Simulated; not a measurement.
Consider the substitution at a C–C bond: `CC(C)CS` + `[CH3][GeH]([OH])[SeH]` → `C[O][GeH]([CH3])[SeH]` + `CCCS`.

Program: an electronic-structure code. Geometries: PBE0-D4/def2-TZVP. ΔE: electronic, gas phase. CCSD(T)/CBS is the MP2 limit (def2-TZVPP, def2-QZVPP) plus CCSD(T) − MP2 in def2-TZVPP, frozen cores. For Ge, Se outer-core shells are correlated without core-valence functions, which leaves a few kJ/mol of doubt a bond. Scalar relativity is left out up to krypton. Each species was taken in one conformer, which may not be the lowest.

```
                species  CCSD(T)/CBS(def2) energy (Eh)
              `CC(C)CS`                     -556.01560
`[CH3][GeH]([OH])[SeH]`                    -4593.71737
`C[O][GeH]([CH3])[SeH]`                    -4632.95615
                 `CCCS`                     -516.75202
```

Q: Work out ΔE.

A: ΔE = (-4632.95615) + (-516.75202) − (-556.01560) − (-4593.71737) = 0.02480 Eh = +65.1 kJ/mol.

Largest T1 diagnostic among the species: 0.011.

In def2-TZVPP, CCSD(T) changes the Hartree–Fock value by +9.8 kJ/mol (the triples alone add +0.6 kJ/mol) and MP2 changes it by +16.0 kJ/mol.

Wall times of runs on species here: CCSD(T)/def2-TZVPP single point (4 runs), 17 s to 4.4 min each. They ran on 2 to 4 threads of various AMD EPYC, Arm Neoverse and Intel Xeon processors, plus one NVIDIA H100 GPU for 2 of the runs. Shared hosts and GPUs; development build.
